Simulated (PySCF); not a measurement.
PySCF input (M06-2X/def2-TZVPD):

```python
from pyscf import gto, scf, dft

mol = gto.M(
    atom='''
    Cs   -0.00000000   -0.00000000   -0.69879311
    Cl    0.00000000    0.00000000    2.26080125
    ''',
    basis='def2-tzvpd',
    ecp='def2-tzvp',
    charge=1,
    spin=1,
    symmetry='C2v',
    verbose=4,
)

mf = dft.UKS(mol, xc='m062x').density_fit(auxbasis='def2-universal-jkfit')
mf.grids.level = 4
mf.conv_tol = 1e-9
mf.max_cycle = 100
mf.max_memory = 1500
mf.kernel()
if not mf.converged:
    mf = mf.newton()
    mf.kernel(mf.make_rdm1())
mf.analyze()
```

Output:

```
ECP def2-tzvp not found for  Cl
PySCF version 2.14.0

[INPUT] verbose = 4
[INPUT] num. atoms = 2
[INPUT] num. electrons = 25
[INPUT] charge = 1
[INPUT] spin (= nelec alpha-beta = 2S) = 1
[INPUT] symmetry C2v subgroup None
[INPUT] Mole.unit = angstrom
[INPUT] Symbol           X                Y                Z      unit          X                Y                Z       unit  Magmom
[INPUT]  1 Cs     0.000000000000   0.000000000000  -0.698793110000 AA    0.000000000000   0.000000000000  -1.320527595633 Bohr   0.0
[INPUT]  2 Cl     0.000000000000   0.000000000000   2.260801250000 AA    0.000000000000   0.000000000000   4.272295184574 Bohr   0.0

nuclear repulsion = 27.356489918017
point group symmetry = Coov, use subgroup C2v
symmetry origin: [0.00000000e+00 0.00000000e+00 5.24923927e-09]
symmetry axis x: [1. 0. 0.]
symmetry axis y: [0. 1. 0.]
symmetry axis z: [0. 0. 1.]
num. orbitals of irrep A1 = 35
num. orbitals of irrep A2 = 7
num. orbitals of irrep B1 = 18
num. orbitals of irrep B2 = 18
number of shells = 28
number of NR pGTOs = 115
number of NR cGTOs = 78
basis = def2-tzvpd
ecp = def2-tzvp

******** <class 'pyscf.df.df_jk.DFSymAdaptedUKS'> ********
method = DFSymAdaptedUKS
initial guess = minao
damping factor = 0
level_shift factor = 0
DIIS = <class 'pyscf.scf.diis.CDIIS'>
diis_start_cycle = 1
diis_space = 8
diis_damp = 0
SCF conv_tol = 1e-09
SCF conv_tol_grad = None
SCF max_cycles = 100
direct_scf = False
number electrons alpha = 13  beta = 12
XC library pyscf.dft.libxc version 7.1.2
    S. Lehtola, C. Steigemann, M. J. T. Oliveira, and M. A. L. Marques,  SoftwareX 7, 1–5 (2018)
XC functionals = m062x
    Y. Zhao and D. G. Truhlar,  Theor. Chem. Acc. 120, 215 (2008)
    Y. Zhao and D. G. Truhlar,  Theor. Chem. Acc. 120, 215 (2008)
radial grids:
    Treutler-Ahlrichs [JCP 102, 346 (1995); DOI:10.1063/1.469408] (M4) radial grids

becke partition: Becke, JCP 88, 2547 (1988); DOI:10.1063/1.454033
pruning grids: <function nwchem_prune>
grids dens level: 4
symmetrized grids: C2v
atomic radii adjust function: <function treutler_atomic_radii_adjust>
small_rho_cutoff = 0
Freeze 0 electrons in irreps []
    25 free electrons in irreps A1 A2 B1 B2
[...]
beta  HOMO (A1) = -0.57586582028334  LUMO (B2) = -0.364897564939035
  HOMO = -0.575865820283  LUMO = -0.364897564939  gap/eV = 5.74074
Extra cycle  E= -480.060008241741  delta_E= -3.98e-11  |g|= 2.44e-06  |ddm|= 1.25e-05
converged SCF energy = -480.060008241741  <S^2> = 0.75284034  2S+1 = 2.0028383
**** SCF Summaries ****
Total Energy =                        -480.060008241740888
Nuclear Repulsion Energy =              27.356489918017012
One-electron Energy =                 -718.147931565014346
Two-electron Energy =                  210.731433405256439
Two-electron Coulomb Energy =          241.920653443514453
DFT Exchange-Correlation Energy =      -31.189220038258000
HOMO-LUMO gap [eV] =                     5.740738634139813
Wave-function symmetry = B2
alpha occupancy for each irrep:     A1   A2   B1   B2
                                     7    0    3    3
beta  occupancy for each irrep:     A1   A2   B1   B2
                                     7    0    3    2
**** MO energy ****
alpha MO #1 (A1 #1), energy= -102.872760201263 occ= 1
alpha MO #2 (A1 #2), energy= -10.0293491465553 occ= 1
alpha MO #3 (B2 #1), energy= -7.76593582591455 occ= 1
alpha MO #4 (A1 #3), energy= -7.74483177136185 occ= 1
alpha MO #5 (B1 #1), energy= -7.74470041188228 occ= 1
alpha MO #6 (A1 #4), energy= -1.31446372530735 occ= 1
alpha MO #7 (A1 #5), energy= -1.12631441777022 occ= 1
alpha MO #8 (A1 #6), energy= -0.77474636318745 occ= 1
alpha MO #9 (B2 #2), energy= -0.767677277143632 occ= 1
alpha MO #10 (B1 #2), energy= -0.766567513774611 occ= 1
alpha MO #11 (B2 #3), energy= -0.646999350614649 occ= 1
alpha MO #12 (B1 #3), energy= -0.599926141707373 occ= 1
alpha MO #13 (A1 #7), energy= -0.595565844997459 occ= 1
alpha MO #14 (A1 #8), energy= -0.169032917737248 occ= 0
alpha MO #15 (A1 #9), energy= -0.115218017065045 occ= 0
alpha MO #16 (B2 #4), energy= -0.115164069797951 occ= 0
alpha MO #17 (B1 #4), energy= -0.113812587113743 occ= 0
alpha MO #18 (A2 #1), energy= -0.11257517903824 occ= 0
alpha MO #19 (A1 #10), energy= -0.112506113559891 occ= 0
alpha MO #20 (B2 #5), energy= -0.107790454571591 occ= 0
alpha MO #21 (B1 #5), energy= -0.105537402301623 occ= 0
alpha MO #22 (A1 #11), energy= -0.0890622723871535 occ= 0
alpha MO #23 (A1 #12), energy= -0.0595846985801211 occ= 0
alpha MO #24 (B2 #6), energy= -0.054944843982355 occ= 0
alpha MO #25 (B1 #6), energy= -0.0516472484727952 occ= 0
alpha MO #26 (A1 #13), energy= -0.0402926018309866 occ= 0
alpha MO #27 (A2 #2), energy= -0.0402236007628236 occ= 0
alpha MO #28 (A1 #14), energy= -0.0350484572142229 occ= 0
alpha MO #29 (B2 #7), energy= -0.0312864888230457 occ= 0
alpha MO #30 (B1 #7), energy= -0.0308437192954134 occ= 0
alpha MO #31 (A1 #15), energy= -0.0217586880644668 occ= 0
alpha MO #32 (B2 #8), energy= -0.00990235661636873 occ= 0
alpha MO #33 (A1 #16), energy= -0.00946442141409783 occ= 0
alpha MO #34 (B1 #8), energy= -0.00783825608360189 occ= 0
alpha MO #35 (A1 #17), energy= 0.0517115544958314 occ= 0
alpha MO #36 (A2 #3), energy= 0.0523164494029403 occ= 0
alpha MO #37 (A1 #18), energy= 0.0747151371052043 occ= 0
alpha MO #38 (B2 #9), energy= 0.101509705314935 occ= 0
alpha MO #39 (B1 #9), energy= 0.111588090220783 occ= 0
alpha MO #40 (A1 #19), energy= 0.117030771190439 occ= 0
alpha MO #41 (A2 #4), energy= 0.213129420357311 occ= 0
alpha MO #42 (A1 #20), energy= 0.213142597705196 occ= 0
alpha MO #43 (B2 #10), energy= 0.21401291215931 occ= 0
alpha MO #44 (B1 #10), energy= 0.214619603596205 occ= 0
alpha MO #45 (A1 #21), energy= 0.2359154564866 occ= 0
alpha MO #46 (A1 #22), energy= 0.319304866829221 occ= 0
alpha MO #47 (B2 #11), energy= 0.331619037690544 occ= 0
alpha MO #48 (B1 #11), energy= 0.338739088920256 occ= 0
alpha MO #49 (A1 #23), energy= 0.354352843293043 occ= 0
alpha MO #50 (B2 #12), energy= 0.370832061495198 occ= 0
alpha MO #51 (B1 #12), energy= 0.379083917454061 occ= 0
alpha MO #52 (A1 #24), energy= 0.439486606679154 occ= 0
alpha MO #53 (A2 #5), energy= 0.441040651014597 occ= 0
alpha MO #54 (B2 #13), energy= 0.481616978661346 occ= 0
alpha MO #55 (B1 #13), energy= 0.49923565098775 occ= 0
alpha MO #56 (A1 #25), energy= 0.502245313026851 occ= 0
alpha MO #57 (A1 #26), energy= 0.637058096506816 occ= 0
alpha MO #58 (A1 #27), energy= 0.825860333088102 occ= 0
alpha MO #59 (A1 #28), energy= 1.71866954605649 occ= 0
alpha MO #60 (A2 #6), energy= 1.72412058558237 occ= 0
alpha MO #61 (B2 #14), energy= 1.75044177182923 occ= 0
alpha MO #62 (B1 #14), energy= 1.78178787218632 occ= 0
alpha MO #63 (A1 #29), energy= 1.78501698024062 occ= 0
alpha MO #64 (B2 #15), energy= 1.87257171904721 occ= 0
alpha MO #65 (B1 #15), energy= 1.87968020187598 occ= 0
alpha MO #66 (A1 #30), energy= 1.88320032361858 occ= 0
alpha MO #67 (A2 #7), energy= 1.89207288726758 occ= 0
alpha MO #68 (B2 #16), energy= 1.89597821898521 occ= 0
alpha MO #69 (B1 #16), energy= 1.92413613004103 occ= 0
alpha MO #70 (A1 #31), energy= 1.93942614228575 occ= 0
alpha MO #71 (B2 #17), energy= 2.0751261143247 occ= 0
alpha MO #72 (B1 #17), energy= 2.11649568493449 occ= 0
alpha MO #73 (A1 #32), energy= 2.213469669614 occ= 0
alpha MO #74 (B2 #18), energy= 10.5815193654156 occ= 0
alpha MO #75 (B1 #18), energy= 10.6259454989799 occ= 0
alpha MO #76 (A1 #33), energy= 10.6999174855826 occ= 0
alpha MO #77 (A1 #34), energy= 19.6423649179078 occ= 0
alpha MO #78 (A1 #35), energy= 24.6447945917827 occ= 0
beta  MO #1 (A1 #1), energy= -102.861284557717 occ= 1
beta  MO #2 (A1 #2), energy= -10.0263624884733 occ= 1
beta  MO #3 (A1 #3), energy= -7.74135205647715 occ= 1
beta  MO #4 (B1 #1), energy= -7.74112964433998 occ= 1
beta  MO #5 (B2 #1), energy= -7.73627897674782 occ= 1
beta  MO #6 (A1 #4), energy= -1.31426592001192 occ= 1
beta  MO #7 (A1 #5), energy= -1.06089913284148 occ= 1
beta  MO #8 (A1 #6), energy= -0.772883246939447 occ= 1
beta  MO #9 (B2 #2), energy= -0.767016058618735 occ= 1
beta  MO #10 (B1 #2), energy= -0.766500235460432 occ= 1
beta  MO #11 (B1 #3), energy= -0.579224250997465 occ= 1
beta  MO #12 (A1 #7), energy= -0.57586582028334 occ= 1
beta  MO #13 (B2 #3), energy= -0.364897564939035 occ= 0
beta  MO #14 (A1 #8), energy= -0.171232375111032 occ= 0
beta  MO #15 (A1 #9), energy= -0.119355429531165 occ= 0
beta  MO #16 (B2 #4), energy= -0.114604664799247 occ= 0
beta  MO #17 (B1 #4), energy= -0.114041643116143 occ= 0
beta  MO #18 (A2 #1), energy= -0.113359130726787 occ= 0
beta  MO #19 (A1 #10), energy= -0.112952447129275 occ= 0
beta  MO #20 (B2 #5), energy= -0.107235188817122 occ= 0
beta  MO #21 (B1 #5), energy= -0.105737865951497 occ= 0
beta  MO #22 (A1 #11), energy= -0.0929634529084658 occ= 0
beta  MO #23 (A1 #12), energy= -0.0588248331689138 occ= 0
beta  MO #24 (B1 #6), energy= -0.0533451961540425 occ= 0
```
